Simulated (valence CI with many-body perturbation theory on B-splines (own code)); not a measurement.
Which ion has this spectrum?

A relativistic CI+MBPT calculation for an atom or ion with 5 electrons gives these levels (× 10³ cm⁻¹):

```
  J  Parity       E     g
1/2     odd    0.00  0.56
1/2    even  3917.8  1.92
3/2     odd   55531  1.26
3/2    even   58260  1.57
5/2    even   58588  1.25
3/2    even   59610  0.94
1/2    even   59635  1.27
3/2     odd   63575  1.27
5/2    even  113972  1.38
1/2    even  115393  1.88
3/2    even  115404  1.14
3/2     odd  118418  1.40
5/2     odd  118550  1.12
1/2     odd  119351  0.56
```

The energies are calculated, and their last digits are not significant.

**Question.** Which is it?
A. Db100+
B. Fm95+
C. Rf99+
D. No97+

**Answer.** D. No97+, ground level (2s^2 2p1/2) J=1/2.

The run behind this took 98 s on one thread of Arm Neoverse V1. The host was shared with other jobs, which can slow a run.
